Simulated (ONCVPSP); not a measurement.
Configuration tests for Cl (Z = 17) (ONCV)

| Property | Result |
| --- | --- |
| Element | Cl |
| Generator | ONCVPSP 4.0.1 |
| Type | optimised norm-conserving Vanderbilt (ONCV) |
| Functional | PBE |
| Relativity | scalar-relativistic |
| Frozen core | [Ne] |
| Valence charge | 7 |
| Reference configuration | 3s1.5 3p5.5 |
| Partial waves | 3s: rc 1.10 bohr, ncon 5, nbas 9, qcut 5.2 1/bohr, 3 projectors, debl 2.8 Ha; 3p: rc 1.54 bohr, ncon 4, nbas 7, qcut 7 1/bohr, 2 projectors, debl 0.8 Ha; d scattering state at 0.37 Ha: rc 1.00 bohr, ncon 3, nbas 6, qcut 11.4 1/bohr, 2 projectors, debl 3.5 Ha |
| Local potential | polynomial inside 0.70 bohr (lpopt 4, dvloc0 0 Ha) |
| Core correction | none |

Energies are relative to the spin-unpolarised reference configuration 3s1.5 3p5.5; without spin polarisation the order of configurations can differ from experiment. Not all tests gave a result: 1 of 4 tests not solved or not reliable.

```tsv
valence configuration	charge	ΔE all-electron (eV)	error AE − PS (meV)
3s2 3p5	0	-6.063	+20
3s2 3p4	+1	7.813	+21
3s2 3p3	+2	33.259	+30
```

Levels in the configuration 3s2 3p3:

| level | all-electron (eV) | pseudo (eV) |
| --- | --- | --- |
| 3s | -44.917 | -44.946 |
| 3p | -31.685 | -31.663 |

Note: ghosts flagged at negative energy: s at -276.7 eV, s at -1.01 eV; no localised positive-energy state flagged. A true bound ghost makes a file unfit for plane-wave use.

Time and hardware: the ONCVPSP run behind this took 3.4 s of wall time on one thread (processor not recorded).
